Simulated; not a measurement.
The numbers below are computed, except where a source is named.
A nucleus of charge 92.25 with 92 electrons, configuration [Rn] 5f3 6d1 7s2.

Code: a radial shooting solver on a logarithmic mesh with Libxc functionals. Model: scalar-relativistic Kohn-Sham, LDA (Slater exchange, Perdew-Wang correlation), spin-polarised, spherical densities, point nucleus; open shells are filled with parallel spins first (spin-orbit coupling, left out, can overturn this in heavy ions).

Energy parts (hartree):
total: -28160.6709
kinetic: 33193.5062
electron-nucleus: -71363.4334
Hartree: 10469.4647
exchange-correlation: -460.2083

Orbitals (lengths in bohr, moments of r in powers of bohr):
orbital  occ.  eigenvalue (hartree)      <r>
1s up       1             -4292.340  0.01359
1s down     1             -4292.341  0.01359
2s up       1             -803.5204  0.05706
2s down     1             -803.5195  0.05706
2p up       3             -666.7314  0.05323
2p down     3             -666.7306  0.05323
3s up       1             -203.1318   0.1473
3s down     1             -203.1220   0.1473
3p up       3             -165.2127   0.1516
3p down     3             -165.2026   0.1516
3d up       5             -132.5255   0.1379
3d down     5             -132.5172   0.1379
4s up       1             -51.90198   0.3189
4s down     1             -51.89431   0.3189
4p up       3             -39.52163   0.3438
4p down     3             -39.51453   0.3438
4d up       5             -27.14405   0.3567
4d down     5             -27.13628   0.3567
4f up       7             -14.03325   0.3528
4f down     7             -14.02247   0.3528
5s up       1             -11.66419   0.6631
5s down     1             -11.62915   0.6624
5p up       3              -7.82455   0.7475
5p down     3              -7.77976   0.7464
5d up       5              -3.81185   0.8780
5d down     5              -3.75665   0.8763
5f up       3              -0.24998    1.432
5f down     0              -0.18937    1.459
6s up       1              -1.90025    1.455
6s down     1              -1.83694    1.458
6p up       3              -0.96934    1.795
6p down     3              -0.91394    1.807
6d up       1              -0.16553    3.007
6d down     0              -0.13320    3.184
7s up       1              -0.22398    3.825
7s down     1              -0.20306    3.954

The highest occupied level is 6d up at -4.504 eV. The configuration is held as typed, so some empty levels lie below it. Spin moment in Bohr magnetons: 4. Summed over all electrons, <r^2> = 97.48 bohr^2, which gives a Langevin (diamagnetic) susceptibility term of -77.2 x 10^-6 cm^3/mol. The density falls to 0.001 e/bohr^3 at r = 5.23 bohr.

Time and hardware: the run behind this needed 0.46 s (wall time) on one thread (processor not recorded).
